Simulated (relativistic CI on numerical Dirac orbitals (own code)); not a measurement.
**Pa20+: q coefficients and field-shift factors**

These numbers are calculated, not measured: Dirac-Coulomb-Breit CI, orbitals from a KLI potential per configuration, derivatives by finite differences, unscaled Slater integrals, QED left out (own radial code, finite nucleus).

CI space (outside the closed core [Kr] 4d10 4f14): 5s2 5p6 5d3, 5s2 5p6 5d2 5f, 5s2 5p5 5d4, 5s2 5p6 5d2 6s, 5s2 5p6 5d 5f2, 5s 5p6 5d4, 5s2 5p6 5d2 6p, 5s2 5p6 5d 6s2. Levels of other configurations are missing.

With x = (α/α₀)² − 1 an excitation energy changes as ω = ω₀ + qx; K = 2q/ω₀ is the relative enhancement. Terms are leading LS components, so labels can repeat. The field-shift factor is F = δν/δ⟨r²⟩ for the transition from the lowest level.

Lowest level 5s2 5p6 5d3 4F_3/2.

```csv
Level,ω₀ (cm⁻¹),q (cm⁻¹),K,F (GHz/fm²)
5s2 5p6 5d3 4F_5/2,61414,74210,2.42,7.57
5s2 5p6 5d3 4P_3/2,72557,71050,1.96,7.24
5s2 5p6 5d3 2G_7/2,79833,77800,1.95,8.11
5s2 5p6 5d3 4P_1/2,81370,72960,1.79,7.28
5s2 5p6 5d3 2G_9/2,82909,73900,1.78,8.29
5s2 5p6 5d3 4P_5/2,117681,85490,1.45,8.74
5s2 5p6 5d3 4F_7/2,140515,145600,2.07,15.3
5s2 5p6 5d3 4F_9/2,148818,149500,2.01,16.3
5s2 5p6 5d3 4P_3/2,154668,148100,1.92,14.8
5s2 5p6 5d3 2P_1/2,159784,148400,1.86,16.4
5s2 5p6 5d3 2D_5/2,165509,140600,1.7,13.2
5s2 5p6 5d3 2H_11/2,168093,148500,1.77,17.1
5s2 5p6 5d3 2D_5/2,177047,152000,1.72,15.2
```

At this charge energies of transitions that change n are usually good to better than 1 %, and those within a shell (Δn = 0) to a few per cent. Terms inside the open d or f shell come out 10 to 20 % too wide with unscaled integrals.
